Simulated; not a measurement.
The numbers below are computed, except where a source is named.
Fr37+, configuration [Kr] 4d10 4f4 (the NIST ground configuration). Code: a radial shooting solver on a logarithmic mesh with Libxc functionals. Model: non-relativistic Kohn-Sham, LB94 model potential, spin-polarised, spherical densities, point nucleus; open shells are filled with parallel spins first (spin-orbit coupling, left out, can overturn this in heavy ions); relativity is left out, which matters for an element this heavy.

Unscreened Slater integrals over Kohn-Sham orbitals (eV). They are taken over the spin-up orbitals. Empty in this configuration: 5s.

\begin{tabular}{lr}
integral & value \\ \hline
F0(4f,4f) & 73.781 \\
F2(4f,4f) & 39.298 \\
F4(4f,4f) & 25.697 \\
F6(4f,4f) & 18.818 \\
F0(4f,4d) & 69.901 \\
F2(4f,4d) & 34.806 \\
F4(4f,4d) & 22.559 \\
G1(4f,4d) & 35.563 \\
G3(4f,4d) & 24.539 \\
G5(4f,4d) & 18.028 \\
F0(4f,4p) & 68.776 \\
F2(4f,4p) & 34.307 \\
G2(4f,4p) & 26.202 \\
G4(4f,4p) & 19.406 \\
F0(4f,4s) & 68.494 \\
G3(4f,4s) & 21.800 \\
F0(4f,5s) & 45.400 \\
G3(4f,5s) & 4.1475 \\
F0(4d,4d) & 67.708 \\
F2(4d,4d) & 34.671 \\
F4(4d,4d) & 23.571 \\
F0(4d,4p) & 66.690 \\
F2(4d,4p) & 34.313 \\
G1(4d,4p) & 41.978 \\
G3(4d,4p) & 27.049 \\
F0(4d,4s) & 66.403 \\
G2(4d,4s) & 32.107 \\
F0(4d,5s) & 44.754 \\
G2(4d,5s) & 4.6134 \\
F0(4p,4p) & 65.923 \\
F2(4p,4p) & 34.602 \\
F0(4p,4s) & 65.655 \\
G1(4p,4s) & 44.433 \\
F0(4p,5s) & 44.508 \\
G1(4p,5s) & 4.4938 \\
F0(4s,4s) & 65.430 \\
F0(4s,5s) & 44.426 \\
G0(4s,5s) & 3.2901 \\
F0(5s,5s) & 37.182 \\
\end{tabular}

Derived for the open shells (J is the average intra-shell exchange parameter used in DFT+U). 4f: F4/F2 = 0.654, F6/F2 = 0.479, J = (286 F2 + 195 F4 + 250 F6)/6435 = 3.256 eV.

Time and hardware: the calculation behind this needed 0.3 s (wall time) on one thread (processor not recorded).
